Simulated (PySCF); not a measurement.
**$^{15}$N chemical shifts**

Gas phase, equivalent nuclei averaged, one conformer, non-relativistic. Shieldings: GIAO PBE0/pcSseg-1; geometry: GFN2-xTB; PySCF.

Shieldings were converted by a linear fit to measured shifts: $^{15}$N: δ = -148.07 − 0.921σ (rms 6.3 ppm, 71 shifts vs CH3NO2, solution or neat liquid). Occasional misses reach two or three times the rms, and more in compound classes unlike the fitted ones.

**Question.** Give the $^{15}$N shifts of `CC[C@H](N)C(F)(F)F`, `N#C[C@@H](F)/C(F)=C/F`, `c1ccn2nncc2c1`, `C=CN(C)NC`, `C=Cn1ncc(C2CC2)n1`, `C=Cn1ccc(C#N)n1`.

**Answer.** 
```csv
compound,environment,δ (ppm)
CC[C@H](N)C(F)(F)F,amine nitrogen,-358.4
N#C[C@@H](F)/C(F)=C/F,nitrile nitrogen,-101.0
[cH:1]1[cH:2][cH:3][n:4]2[n:5][n:6][cH:7][c:8]2[cH:9]1,N6: pyridine-type nitrogen of an azole,-29.8
[cH:1]1[cH:2][cH:3][n:4]2[n:5][n:6][cH:7][c:8]2[cH:9]1,N5: pyridine-type nitrogen of an azole,-51.8
[cH:1]1[cH:2][cH:3][n:4]2[n:5][n:6][cH:7][c:8]2[cH:9]1,N4: pyrrole-type ring nitrogen,-132.2
[CH2:1]=[CH:2][N:3]([CH3:4])[NH:5][CH3:6],N3: nitrogen bonded to O or N,-283.3
[CH2:1]=[CH:2][N:3]([CH3:4])[NH:5][CH3:6],N5: nitrogen bonded to O or N,-292.5
[CH2:1]=[CH:2][n:3]1[n:4][cH:5][c:6]([CH:7]2[CH2:8][CH2:9]2)[n:10]1,N4: pyridine-type nitrogen of an azole,-53.8
[CH2:1]=[CH:2][n:3]1[n:4][cH:5][c:6]([CH:7]2[CH2:8][CH2:9]2)[n:10]1,N10: pyridine-type nitrogen of an azole,-79.5
[CH2:1]=[CH:2][n:3]1[n:4][cH:5][c:6]([CH:7]2[CH2:8][CH2:9]2)[n:10]1,N3: pyrrole-type ring nitrogen,-132.9
[CH2:1]=[CH:2][n:3]1[cH:4][cH:5][c:6]([C:7]#[N:8])[n:9]1,N9: pyridine-type nitrogen of an azole,-72.7
[CH2:1]=[CH:2][n:3]1[cH:4][cH:5][c:6]([C:7]#[N:8])[n:9]1,N8: nitrile nitrogen,-97.3
[CH2:1]=[CH:2][n:3]1[cH:4][cH:5][c:6]([C:7]#[N:8])[n:9]1,N3: pyrrole-type ring nitrogen,-160.5
```

Timing: 6 timed runs behind this (PBE0/pcSseg-1 NMR shielding; inputs of 10 to 19 atoms) needed 11 to 52 s of wall time each (median 27 s), on one thread of Arm Neoverse V1 or Intel Xeon Platinum 8375C (where recorded). Some hosts were shared with other jobs, which can slow a run.
